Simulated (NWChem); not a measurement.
```csv
,SMILES,formula,geometry optimised at
A,[OH][Al]([NH2])[NH2],AlN2H5O,PBE-D3(BJ)/def2-SVP
B,[SiH3][GaH][SiH3],GaSi2H7,B3LYP/6-31G* (spherical d)
C,[Cl][Ga],"GaCl, singlet",B3LYP/6-31G* (spherical d)
D,O(C)[Si](OC)(C)OC,C4H12O3Si,B3LYP/6-31G* (spherical d)
```

**Question.** Rank by dipole moment, lowest first, as NWChem gives it at TPSS/def2-SVP. Flexible species stand in one conformer each, which need not be the lowest.

**Answer.** B (0.06 D), D (1.09 D), A (1.61 D), C (2.14 D)
